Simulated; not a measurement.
Species: No4+. Configuration: [Xe] 4f14 5d10 5f12 6p6 7s2 (not the ground configuration). Calculated with a radial shooting solver on a logarithmic mesh with Libxc functionals: scalar-relativistic Kohn-Sham, RPBE, spin-polarised, spherical densities, finite nucleus; open shells are filled with parallel spins first (spin-orbit coupling, left out, can overturn this in heavy ions); Fermi nuclear charge, rms radius 5.9 fm (estimated from 0.836 A^(1/3) + 0.57 fm).

Unscreened Slater integrals over Kohn-Sham orbitals (eV). They are taken over the spin-up orbitals. Empty in this configuration: 6s.

\begin{tabular}{lr}
integral & value \\ \hline
F0(7s,7s) & 9.7110 \\
F0(7s,5f) & 12.189 \\
G3(7s,5f) & 0.75023 \\
F0(7s,6p) & 11.540 \\
G1(7s,6p) & 1.3944 \\
F0(7s,6s) & 11.891 \\
G0(7s,6s) & 0.61199 \\
F0(5f,5f) & 26.151 \\
F2(5f,5f) & 13.220 \\
F4(5f,5f) & 8.7259 \\
F6(5f,5f) & 6.4433 \\
F0(5f,6p) & 19.896 \\
F2(5f,6p) & 8.5485 \\
G2(5f,6p) & 4.9144 \\
G4(5f,6p) & 3.7715 \\
F0(5f,6s) & 22.896 \\
G3(5f,6s) & 6.7063 \\
F0(6p,6p) & 17.330 \\
F2(6p,6p) & 9.5523 \\
F0(6p,6s) & 18.851 \\
G1(6p,6s) & 11.595 \\
F0(6s,6s) & 21.114 \\
\end{tabular}

Derived for the open shells (J is the average intra-shell exchange parameter used in DFT+U). 5f: F4/F2 = 0.660, F6/F2 = 0.487, J = (286 F2 + 195 F4 + 250 F6)/6435 = 1.102 eV.

The run behind this needed 0.46 s of wall time on one thread (processor not recorded).
